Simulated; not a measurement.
Po3+, 81 electrons, occupied as [Xe] 4f14 5d8 6s2 6p3 (not the ground configuration). All-electron calculation, Dirac Kohn-Sham, PBEsol, spin-unpolarised, spherical densities, finite nucleus; open shells fill j = l - 1/2 first; Fermi nuclear charge, rms radius 5.5628 fm. Program: a radial shooting solver on a logarithmic mesh with Libxc functionals.

Spin-orbit splittings of the eigenvalues, e(l+1/2) - e(l-1/2), with zeta = 2 splitting/(2l+1) and mean radii in bohr:

2p: occ. 6; splitting (eV) 2455; zeta (eV) 1636; <r> j=l-1/2 0.05292; <r> j=l+1/2 0.06209
3p: occ. 6; splitting (eV) 551.5; zeta (eV) 367.7; <r> j=l-1/2 0.1587; <r> j=l+1/2 0.1754
3d: occ. 10; splitting (eV) 116.5; zeta (eV) 46.61; <r> j=l-1/2 0.1521; <r> j=l+1/2 0.1571
4p: occ. 6; splitting (eV) 137.0; zeta (eV) 91.31; <r> j=l-1/2 0.3704; <r> j=l+1/2 0.4053
4d: occ. 10; splitting (eV) 25.57; zeta (eV) 10.23; <r> j=l-1/2 0.4079; <r> j=l+1/2 0.4189
4f: occ. 14; splitting (eV) 5.991; zeta (eV) 1.712; <r> j=l-1/2 0.4255; <r> j=l+1/2 0.4315
5p: occ. 6; splitting (eV) 27.87; zeta (eV) 18.58; <r> j=l-1/2 0.8520; <r> j=l+1/2 0.9353
5d: occ. 8; splitting (eV) 3.766; zeta (eV) 1.507; <r> j=l-1/2 1.109; <r> j=l+1/2 1.142
5f: occ. 0; splitting (eV) 0.1569; zeta (eV) 0.04484; <r> j=l-1/2 2.485; <r> j=l+1/2 2.523
6p: occ. 3; splitting (eV) 4.292; zeta (eV) 2.861; <r> j=l-1/2 2.091; <r> j=l+1/2 2.293

Cost: the run behind this took 0.23 s of wall time on one thread (processor not recorded).
